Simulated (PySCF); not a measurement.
A side-by-side comparison of computed properties.

First species: C5H14SSi2.
SMILES with atom numbers: `[CH2:1]=[CH:2][C@@H:3]([CH2:4][CH3:5])[SiH2:6][S:7][SiH3:8]` (hydrogens: H9, H10 on C1; H11 on C2; H12 on C3; H13, H14 on C4; H15, H16, H17 on C5; H18, H19 on Si6; H20, H21, H22 on Si8)

Cartesian coordinates in Å at the GFN2-xTB level; atoms count from 1:
```
atom  x, y, z in Å
C1    -0.9633    2.6684    0.4462
C2    -0.7499    1.5024   -0.1369
C3    -0.6569    0.1931    0.5724
C4    -1.4973   -0.8776   -0.1304
C5    -2.9820   -0.5345   -0.1038
Si6    1.1772   -0.3196    0.6710
S7     1.8538   -0.5999   -1.3493
Si8    3.8982   -1.1865   -1.0932
H9    -1.0047    3.5878   -0.1128
H10   -1.1108    2.7525    1.5112
H11   -0.6035    1.4464   -1.2079
H12   -1.0239    0.3149    1.5965
H13   -1.3417   -1.8431    0.3575
H14   -1.1613   -0.9705   -1.1653
H15   -3.5602   -1.3011   -0.6151
H16   -3.3377   -0.4622    0.9225
H17   -3.1595    0.4201   -0.5941
H18    1.3386   -1.5890    1.3797
H19    1.9902    0.7236    1.2893
H20    3.9247   -2.4266   -0.3270
H21    4.3660   -1.3526   -2.4573
H22    4.5937   -0.1265   -0.3740
```

Second species: C₇H₁₂N₂.
SMILES: `C=CN1CCCN1C=C`

Levels: PBE0/pcSseg-1 for HOMO energy, LUMO energy and HOMO–LUMO gap. Geometries: GFN2-xTB. All species are isolated and taken at one optimised geometry, non-relativistic unless stated. Electronic properties by PySCF.

The conformers computed, where there is a choice (atom-mapped SMILES and torsion angles):
- `[CH2:1]=[CH:2][C@@H:3]([CH2:4][CH3:5])[SiH2:6][S:7][SiH3:8]`: C1–C2–C3–C4 133°, C2–C3–C4–C5 -64°, C2–C3–Si6–S7 -63°, C3–Si6–S7–Si8 -179°

The conformers of `C=CN1CCCN1C=C` aren't listed.

Values for the first species:

* HOMO energy: -7.18 eV
* LUMO energy: -0.18 eV
* HOMO–LUMO gap: 7.00 eV

Question: Estimate the same properties for the second species, and the change in each.

Answer: 
| property | first | second | second less first |
| --- | --- | --- | --- |
| HOMO energy | -7.18 eV | -5.55 eV | +1.63 eV |
| LUMO energy | -0.18 eV | 0.92 eV | +1.10 eV |
| HOMO–LUMO gap | 7.00 eV | 6.47 eV | -0.53 eV |

Cost: of two timed runs behind this (PBE0/pcSseg-1 NMR shielding; inputs of 21 to 22 atoms), the shorter took 46 s of wall time and the longer 47 s, on one thread of Arm Neoverse V1 or Intel Xeon Platinum 8375C. The hosts were shared, so the times are rough.
